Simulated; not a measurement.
Reactions of `C[O][Mg][OH]`.

Program: an electronic-structure code. Geometries: PBE0-D4/def2-TZVP. ΔE: electronic, gas phase. CCSD(T)/CBS is the MP2 limit (def2-TZVPP, def2-QZVPP) plus CCSD(T) − MP2 in def2-TZVPP, frozen cores. This one scheme is used for every species. For Mg outer-core shells are correlated without core-valence functions, which leaves a few kJ/mol of doubt a bond. Each species was taken in one conformer, which may not be the lowest.

(1) Order these by ΔE at CCSD(T)/CBS, lowest first. (Best estimate.)
A. `C[O][Mg][OH]` + `[SiH3]N[SiH3]` → `[OH][Mg][N]([SiH3])[SiH3]` + CH₃OH
B. `C[O][Mg][OH]` + `O[SiH3]` → `C[O][Mg][O][SiH3]` + H₂O
C. `C[O][Mg][OH]` + `CCC` → `C[CH](C)[Mg][OH]` + CH₃OH
D. `C[O][Mg][OH]` + `CC[NH][AlH2]` → `CC[N](C)[AlH2]` + `[OH][Mg][OH]`
E. `C[O][Mg][OH]` + `COC(F)F` → `COC(C)(F)F` + `[OH][Mg][OH]`

Largest T1 diagnostic: 0.012, for `CC[N](C)[AlH2]`.

Answers

(1) E (-19.9 kcal/mol), B (-10.5 kcal/mol), D (-6.0 kcal/mol), A (+4.1 kcal/mol), C (+37.6 kcal/mol).

Wall times of runs on species here: PBE0-D4/def2-TZVP vibrational analysis (13 runs), 0.8 s to 3.7 min each. They ran on 2 to 4 threads of various AMD EPYC, Arm Neoverse and Intel Xeon processors (where recorded), plus one NVIDIA H100 GPU for one of the runs. Some shared hosts and GPUs; development build.
